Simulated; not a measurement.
The gradient vanishes at this geometry of trisilylamine.

```xyz
13

Si     0.2330     1.6606     0.4989
N      0.0154     0.0213    -0.0896
Si    -1.6021    -0.5646    -0.4369
Si     1.3720    -1.0921    -0.0791
H     -0.7748     2.5469    -0.1592
H      0.0483     1.7645     1.9825
H      1.6193     2.1101     0.1678
H     -2.3985     0.5455    -1.0432
H     -1.5032    -1.7141    -1.3864
H     -2.3180    -1.0323     0.7940
H      1.5731    -1.7377     1.2586
H      1.1182    -2.1681    -1.0843
H      2.6170    -0.3402    -0.4234
```
Charge 0, spin multiplicity 1.

Minimum or saddle, according to PBE/def2-TZVP, restricted as run?

First-order saddle, 94i cm⁻¹. Harmonic wavenumbers (cm⁻¹): 94i, 34, 40, 164, 195, 199, 477, 626, 658, 659, 674, 675 (the lowest ones). The imaginary mode is a concerted torsion of the three silyl groups, moving all nine hydrogens about equally. Stepping along it and relaxing lowers the energy by 0.73 kcal/mol: the bonds are kept (that point against this one: another conformation, with one Si–H bond of each silyl group in the plane of the silicon atoms rather than roughly perpendicular to it), and the point group is then C3h (minimum).
